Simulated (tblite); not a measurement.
Species: C₅H₂ClO₂ (doublet state).
SMILES with atom numbers: `[CH2:1][c:2]1[c:3]([Cl:4])[c:5](=[O:6])[c:7]1=[O:8]` (hydrogens: H9, H10 on C1)

A start from a force field or distance geometry was refined with tblite, GFN2-xTB geometry optimisation, gas phase. Values at the start:

```json
{"coordinate": "C1–C2", "start": "1.467 Å"}
{"coordinate": "C1–H9", "start": "1.074 Å"}
{"coordinate": "C1–H10", "start": "1.081 Å"}
{"coordinate": "C2–C3", "start": "1.380 Å"}
{"coordinate": "C2–C7", "start": "1.386 Å"}
{"coordinate": "C3–Cl4", "start": "1.778 Å"}
{"coordinate": "C3–C5", "start": "1.382 Å"}
{"coordinate": "C5=O6", "start": "1.263 Å"}
{"coordinate": "C5–C7", "start": "1.372 Å"}
{"coordinate": "C7=O8", "start": "1.257 Å"}
{"coordinate": "C2–C3–Cl4", "start": "136.1°"}
{"coordinate": "C2–C3–C5", "start": "88.1°"}
{"coordinate": "C2–C7–O8", "start": "131.7°"}
{"coordinate": "C3–C2–C7", "start": "91.5°"}
{"coordinate": "C3–C5–O6", "start": "131.7°"}
{"coordinate": "C3–C5–C7", "start": "92.0°"}
{"coordinate": "Cl4–C3–C5", "start": "135.7°"}
{"coordinate": "C5–C7–O8", "start": "139.9°"}
```

Question: How do these coordinates change at the GFN2-xTB level?

Answer: 
| coordinate | GFN2-xTB (Å or °) | change |
| --- | --- | --- |
| C5–C7 | 1.544 | +0.172 |
| C1–C2 | 1.347 | -0.120 |
| C2–C7 | 1.505 | +0.119 |
| C3–Cl4 | 1.669 | -0.109 |
| C3–C5 | 1.463 | +0.081 |
| C7=O8 | 1.193 | -0.064 |
| C5=O6 | 1.202 | -0.061 |
| C2–C3 | 1.431 | +0.051 |
| C1–H10 | 1.076 | -0.005 |
| C1–H9 | 1.077 | +0.003 |
| C2–C3–C5 | 94.5 | +6.4 |
| C3–C5–C7 | 87.2 | -4.8 |
| C3–C5–O6 | 136.1 | +4.4 |
| C2–C3–Cl4 | 132.1 | -4.0 |
| C5–C7–O8 | 136.5 | -3.4 |
| C2–C7–O8 | 135.1 | +3.4 |
| Cl4–C3–C5 | 133.4 | -2.3 |
| C3–C2–C7 | 89.9 | -1.6 |

The energy falls by 46.2 kcal/mol over 43 L-BFGS steps, the largest force on an atom goes from 11.04 to 0.005 eV/Å, and the atoms move by 0.336 Å rms after alignment. The bond that changes most is C5–C7 (both ends carbon bonded to 2 C and O), which lengthens by 0.172 Å. Bonds longer at the end by more than 0.005 Å: 4 of 10; shorter: 4. Among the dihedrals that turn most is H10–C1–C2–C3, from 112° to 178°. Rotational constants go from 2659, 1466, 948.6 to 2570, 1519, 955.0 MHz.

Its GFN2-xTB frequencies are all real (lowest 48 cm⁻¹).

These are computed values.

Wall-clock times with 10 atoms in the input: GFN2-xTB geometry optimisation, 0.2 s; GFN2-xTB harmonic vibrations run, 0.22 s. They ran on one thread of Intel Xeon 6975P-C. Each time covers all that its run computed. The hosts were shared with other jobs, which can slow a run.
